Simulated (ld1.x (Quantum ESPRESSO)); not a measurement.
## Pseudopotential generation for W (Z = 74): ultrasoft, BLYP, fully relativistic.

* Element: W
* Generator: ld1.x (Quantum ESPRESSO) 7.5
* Type: ultrasoft
* Functional: BLYP
* Relativity: fully relativistic
* Frozen core: [Kr] 4d10 4f14
* Valence charge: 14
* Reference configuration: 5s2 5p6 5d4 6s1.5 6p0.5
* Partial waves: 5s (bound): rcut 1.75, rcutus 1.95 bohr; 6s (bound): rcut 1.75, rcutus 1.95 bohr; 5p (bound): rcut 1.65, rcutus 1.70 bohr; 6p (bound): rcut 1.65, rcutus 1.70 bohr; 5d (bound): rcut 2.55, rcutus 2.80 bohr; 5d channel at 5 Ry: rcut 2.55, rcutus 2.80 bohr
* Local potential: all-electron potential smoothed inside 1.65 bohr (lloc = -1)
* Core correction: Bessel-smoothed model core, default radius (core density twice the valence density)
* Augmentation charge: PSQ, inside the norm-conserving radii

Open shells are filled in proportion to 2j + 1 (rel_dist='average').

All-electron outer shells of the reference configuration (BLYP, scalar-relativistic, ld1.x):

| shell | level (eV) | outermost node (bohr) | outermost maximum (bohr) |
| --- | --- | --- | --- |
| 4d | -238.96 | 0.22 | 0.45 |
| 5s | -79.75 | 0.53 | 0.96 |
| 5p | -43.86 | 0.57 | 1.09 |
| 4f | -33.80 | – | 0.43 |
| 6s | -6.16 | 1.28 | 2.64 |
| 5d | -5.08 | 0.63 | 1.49 |
| 6p | -1.68 | 1.53 | 3.70 |

Problem. Does the generator finish with these settings?

Solution. Yes, a potential is produced and its reference levels are reproduced.

Problem. Is the overlap operator S = 1 + Σ q|β⟩⟨β| positive definite (Bessel basis up to 400 Ry)?

Solution. No: its lowest eigenvalue is -0.042, in the p1/2 channel, so the generalised eigenproblem breaks down once the basis is large enough.

Problem. Tests: 5s2 5p6 5d4 6s2 6p0; 5s2 5p6 5d4 6s1 6p0; 5s2 5p6 5d4 6s0 6p0; 5s2 5p6 5d3 6s0 6p0; 5s2 5p6 5d5 6s0 6p0; 5s1 5p6 5d4 6s2 6p0; 5s2 5p6 5d4 6s0 6p1. Which has the largest error in its energy relative to the reference configuration, and how large is it?

Solution. 5s2 5p6 5d3 6s0 6p0, with -169 meV (all-electron minus pseudo) on +47.73 eV.

The ghost test of this file was not conclusive. Its overlap operator is not positive definite in a basis up to 400 Ry (lowest eigenvalue p1/2 -0.04, p3/2 -0.0009), so the file is unfit for use: the generalised eigenproblem breaks down once the basis is large enough, and its test numbers describe a broken file.

Timing: the run behind this took 3.4 s on one thread (processor not recorded).
